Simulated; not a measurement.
C15H18Cl3CrO6⁺, that is Cr(3-Clacac)3 with one electron fewer. The state is a triplet with charge 1. Geometry PBE-D4/def2-SVP; atoms count from 1.

```csv
atom,x (Å),y (Å),z (Å)
Cr1,0.184,0.156,-0.322
O2,-0.311,1.434,-1.672
C3,-0.741,2.625,-1.487
C4,-1.385,3.308,-2.652
C5,-0.565,3.302,-0.236
Cl6,-1.180,4.918,-0.090
C7,0.274,2.806,0.802
C8,0.671,3.667,1.961
O9,0.758,1.613,0.770
H10,-0.850,4.246,-2.904
H11,-2.422,3.605,-2.389
H12,-1.397,2.629,-3.522
H13,1.332,3.097,2.637
H14,1.188,4.584,1.611
H15,-0.230,4.010,2.511
O16,-0.417,-1.325,-1.366
C17,0.270,-2.349,-1.738
C18,-0.497,-3.524,-2.262
C19,1.693,-2.352,-1.695
Cl20,2.524,-3.789,-2.201
C21,2.468,-1.167,-1.476
C22,3.944,-1.151,-1.730
O23,1.927,-0.069,-1.106
H24,-0.274,-4.427,-1.657
H25,-0.190,-3.764,-3.300
H26,-1.579,-3.306,-2.229
H27,4.343,-0.140,-1.537
H28,4.447,-1.888,-1.070
H29,4.169,-1.461,-2.770
O30,-1.570,0.324,0.434
C31,-2.083,-0.238,1.469
C32,-3.514,0.090,1.771
C33,-1.341,-1.128,2.300
Cl34,-2.144,-1.803,3.686
C35,0.017,-1.502,2.070
C36,0.730,-2.435,3.002
O37,0.688,-1.068,1.065
H38,-3.606,0.535,2.783
H39,-4.129,-0.833,1.784
H40,-3.902,0.791,1.011
H41,1.762,-2.596,2.646
H42,0.745,-2.019,4.030
H43,0.194,-3.404,3.069
```

Single mean-field runs in def2-TZVP are fitted with def2-universal-jkfit. The relaxed charge 1 triplet is spin-contaminated (final ⟨S²⟩ up to 2.63, 2.00 for a pure state).

Question: Estimate the Mulliken populations of the heavy atoms from the PBE0/def2-TZVP orbitals of the program.

Answer: 
```csv
atom,charge (e),spin (α − β),d electrons
Cr1,0.34,2.92,4.35
O2,-0.29,-0.09,–
C3,0.38,0.02,–
C4,-0.39,0.00,–
C5,-0.13,-0.14,–
Cl6,-0.03,-0.05,–
C7,0.35,0.04,–
C8,-0.39,-0.01,–
O9,-0.29,-0.10,–
O16,-0.29,-0.10,–
C17,0.35,0.04,–
C18,-0.39,-0.01,–
C19,-0.13,-0.14,–
Cl20,-0.03,-0.05,–
C21,0.38,0.02,–
C22,-0.39,0.00,–
O23,-0.29,-0.09,–
O30,-0.32,-0.10,–
C31,0.36,0.04,–
C32,-0.39,-0.01,–
C33,-0.15,-0.13,–
Cl34,-0.03,-0.04,–
C35,0.36,0.04,–
C36,-0.39,-0.01,–
O37,-0.32,-0.10,–
```
Mulliken values depend strongly on the basis.

Question: Where does the spin sit?

Answer: Summed by element: Cr 2.92, O -0.58, C -0.23, Cl -0.13, H 0.02, of 2 unpaired in all. Largest on single atoms: Cr1 2.92, C19 -0.14, C5 -0.14.

Question: And the Mayer bond orders between heavy atoms (over 0.3)?

Answer: Cr1–O2 0.71 (1.92 Å); Cr1–O9 0.72 (1.91 Å); Cr1–O16 0.72 (1.91 Å); Cr1–O23 0.71 (1.92 Å); Cr1–O30 0.68 (1.92 Å); Cr1–O37 0.68 (1.92 Å); O2–C3 1.37 (1.28 Å); C3–C4 1.03 (1.50 Å); C3–C5 1.24 (1.43 Å); C5–Cl6 1.18 (1.74 Å); C5–C7 1.27 (1.42 Å); C7–C8 1.04 (1.50 Å); C7–O9 1.33 (1.29 Å); O16–C17 1.33 (1.29 Å); C17–C18 1.04 (1.50 Å); C17–C19 1.27 (1.42 Å); C19–Cl20 1.18 (1.74 Å); C19–C21 1.24 (1.43 Å); C21–C22 1.03 (1.50 Å); C21–O23 1.37 (1.28 Å); O30–C31 1.35 (1.28 Å); C31–C32 1.04 (1.50 Å); C31–C33 1.25 (1.43 Å); C33–Cl34 1.20 (1.74 Å); C33–C35 1.26 (1.43 Å); C35–C36 1.04 (1.50 Å); C35–O37 1.35 (1.28 Å).
